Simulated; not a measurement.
A set of 12 reactions (redistribution), with CCSD(T)/CBS values in kJ/mol:

```csv
reaction,ΔE
`C[NH][InH][F]` + `[CH3][In]([F])[GeH3]` → `[F][InH][GeH3]` + `C[NH][In]([CH3])[F]`,5.3
`F[Si]([SiH3])(Cl)Cl` + `O=C1C[SiH]1[SiH2]O` → `O=C1C[SiH]1[SiH3]` + `O[SiH2][Si](F)(Cl)Cl`,1.5
`C[SiH2]B(F)Cl` + `F[SiH](Cl)C[SiH3]` → `C[SiH2]B(F)F` + `[SiH3]C[SiH](Cl)Cl`,-17.4
`C[SiH](N)O[SiH3]` + `[CH3][GeH2][CH2]N` → `N[SiH](N)O[SiH3]` + `C[CH2][GeH2][CH3]`,-111.0
`CBC` + `F[SiH2]O[SiH](F)F` → `CB[SiH](F)F` + `CO[SiH2]F`,272.0
`[CH3][Al]([CH3])[SeH]` + `[OH][Ti-]1([F])([F])[O]C=CC=[O+]1` → `[CH3][Al-]1([CH3])[O]C=CC=[O+]1` + `[OH][Ti]([F])([F])[SeH]`,-55.0
`CO[Si]F` + `[CH3][W](=[O])([F])=[S]` → `C[Si]F` + `C[O][W](=[O])([F])=[S]`,52.9
`F[Si]([SiH3])(Cl)Cl` + `S[S][GeH3]` → `[SiH3]SS` + `F[Si](Cl)(Cl)[GeH3]`,-25.5
`C[BH][Al]([OH])[F]` + `CC#CC[SiH3]` → `CBCC#CC` + `[OH][Al]([F])[SiH3]`,-48.7
`[SeH][SiH]1C[SiH2]1` + `CBBF` → `CB[SiH]1C[SiH2]1` + `FB[SeH]`,-69.9
`C[S][InH2]` + `C[CH](F)[ZnH]` → `C[CH](F)[InH2]` + `C[S][ZnH]`,9.4
`[F][Al]([F])[Zn][O][SiH3]` + `N[SiH3]` → `[NH2][Zn][O][SiH3]` + `[F][Al]([F])[SiH3]`,74.4
```

Computed with an electronic-structure code on PBE0-D4/def2-TZVP structures; ΔE is electronic, products minus reactants. CCSD(T)/CBS is the MP2 limit (def2-TZVPP, def2-QZVPP) plus CCSD(T) − MP2 in def2-TZVPP, frozen cores. This one scheme is used for every species. DFT in def2-TZVPP. B3LYP here is the variant with VWN-RPA as its local correlation; programs differ in this. Elements past krypton have def2 core potentials. For Ge, In, Se, Ti, W outer-core shells are correlated without core-valence functions, which leaves a few kJ/mol of doubt a bond. Scalar relativity is left out up to krypton. Each species was taken in one conformer, which may not be the lowest.

Question: Give the mean, mean absolute and largest difference (level minus CCSD(T)/CBS, kJ/mol) for: PBE-D4, r2SCAN-D4, PBE0-D4, B3LYP-D4, B3LYP, HF/def2-TZVPP, MP2/def2-TZVPP, SCS-MP2/def2-TZVPP, CCSD/def2-TZVPP, CCSD(T)/def2-TZVPP, SCS-MP2/def2-QZVPP, HF/CBS(def2), MP2/CBS(def2), CCSD/CBS(def2). (Estimate.)

Answer: Computed: 
| level | mean | mean absolute | largest |
| --- | --- | --- | --- |
| PBE-D4 | -5.2 | 8.9 | -26.2 |
| r2SCAN-D4 | -2.5 | 4.3 | -10.9 |
| PBE0-D4 | -3.2 | 5.3 | -14.4 |
| B3LYP-D4 | -0.5 | 4.6 | -12.7 |
| B3LYP | 0.7 | 5.5 | 13.9 |
| HF/def2-TZVPP | 8.9 | 12.2 | 71.7 |
| MP2/def2-TZVPP | -2.2 | 4.4 | -15.1 |
| SCS-MP2/def2-TZVPP | -0.4 | 2.1 | -12.8 |
| CCSD/def2-TZVPP | 1.1 | 1.6 | 9.5 |
| CCSD(T)/def2-TZVPP | -0.9 | 1.8 | -4.4 |
| SCS-MP2/def2-QZVPP | 0.2 | 2.7 | -11.8 |
| HF/CBS(def2) | 9.0 | 12.3 | 72.6 |
| MP2/CBS(def2) | -1.2 | 4.0 | 11.7 |
| CCSD/CBS(def2) | 2.0 | 2.7 | 13.9 |

The largest T1 diagnostic in the set is 0.023, for `[OH][Ti-]1([F])([F])[O]C=CC=[O+]1` (customary mark 0.02).

CCSD(T)/CBS is a level of theory with its own doubt, and the functionals carry their triple-zeta basis error, so these figures describe this set and don't rank the functionals.

Wall-clock times of runs on species here (5 to 17 atoms): PBE-D4/def2-TZVPP single point (47 runs), 0.65 to 10 s each on 2 to 4 threads, plus one NVIDIA H100 GPU for 5 of the runs; B3LYP-D4/def2-TZVPP single point (47 runs), 0.85 to 17 s each on 2 to 4 threads, plus one NVIDIA H100 GPU for 5 of the runs; r2SCAN-D4/def2-TZVPP single point (47 runs), 1.2 to 14 s each on 2 to 4 threads, plus one NVIDIA H100 GPU for 5 of the runs; PBE0-D4/def2-TZVP relaxation (47 runs), 4 s to 3.2 min each on 2 to 4 threads, plus one NVIDIA H100 GPU for 7 of the runs; CCSD(T)/def2-QZVPP single point (3 runs), 11 s to 2 min each on 2 to 4 threads, plus one NVIDIA H100 GPU for one of the runs; PBE0-D4/def2-TZVP vibrational analysis (32 runs), 15 s to 4 min each on 2 to 4 threads, plus one NVIDIA H100 GPU for 3 of the runs. They ran on various AMD EPYC, Arm Neoverse and Intel Xeon processors (where recorded). Some hosts and some GPUs were shared, so the times are rough. The program was a development build.
